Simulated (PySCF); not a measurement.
**Electric field gradients and quadrupole coupling constants**

Compound: [Ru(CO)6]2+, C6O6Ru (charge +2 and singlet state).
Geometry (PBE0-D3(BJ)/def2-SVP, Å), atoms numbered from 1 in this order:
```xyz
13
C6O6Ru angstrom
Ru     0.0032   -0.0035    0.0017
C     -0.0185   -0.0165    2.0190
O     -0.0315   -0.0232    3.1371
C      0.0230    0.0085   -2.0152
O      0.0298    0.0148   -3.1334
C      2.0208   -0.0003    0.0221
O      3.1390    0.0011    0.0332
C     -2.0135   -0.0069   -0.0179
O     -3.1317   -0.0090   -0.0272
C      0.0001    2.0131    0.0114
O     -0.0017    3.1314    0.0167
C      0.0059   -2.0217   -0.0094
O      0.0057   -3.1399   -0.0158
```

Field gradients from the PBE0/pcSseg-1 (def2-TZVP on Ru) density (PySCF, non-relativistic but for the core potentials past Kr), principal values in atomic units, ordered |Vxx| ≤ |Vyy| ≤ |Vzz|:

```tsv
atom	Vxx	Vyy	Vzz
O3	0.3199	0.3201	-0.6400
O5	0.3197	0.3199	-0.6396
O7	0.3199	0.3202	-0.6401
O9	0.3196	0.3198	-0.6394
O11	0.3195	0.3196	-0.6391
O13	0.3203	0.3204	-0.6407
```

Find the asymmetry η = (Vxx − Vyy)/Vzz and the couplings χ = eQV/h (234.96 MHz × Q in barn × V in au), with Q(17O) = −0.0256 b.

| atom | environment | nucleus | η | χzz (MHz) | χxx (MHz) | χyy (MHz) |
| --- | --- | --- | --- | --- | --- | --- |
| O3 | oxygen bonded to C | 17O | 0.00 | 3.850 | -1.924 | -1.925 |
| O5 | oxygen bonded to C | 17O | 0.00 | 3.847 | -1.923 | -1.924 |
| O7 | oxygen bonded to C | 17O | 0.00 | 3.850 | -1.924 | -1.926 |
| O9 | oxygen bonded to C | 17O | 0.00 | 3.846 | -1.922 | -1.924 |
| O11 | oxygen bonded to C | 17O | 0.00 | 3.844 | -1.922 | -1.923 |
| O13 | oxygen bonded to C | 17O | 0.00 | 3.854 | -1.927 | -1.927 |

The gradient is axial or nearly so (η below 0.05) at O3, O5, O7, O9, O11 and O13. The tensor is traceless: Vxx + Vyy + Vzz = 0.

What is Vzz at O13 in SI units (1 au = 9.71736 × 10²¹ V/m²)?

-0.6407 au = -6.226 × 10²¹ V/m².

The ion is multiply charged and computed without counter-ions or solvent. Atoms past krypton carry effective core potentials; spin–orbit coupling is left out. A larger basis could move these couplings by a tenth or more.

The PBE0/pcSseg-1 Ru:def2-TZVP NMR shielding run behind this (13 atoms in its input) took 2.9 min (wall time) on one thread of AMD EPYC, with a peak memory of 1.4 GiB. The host was shared with other jobs.
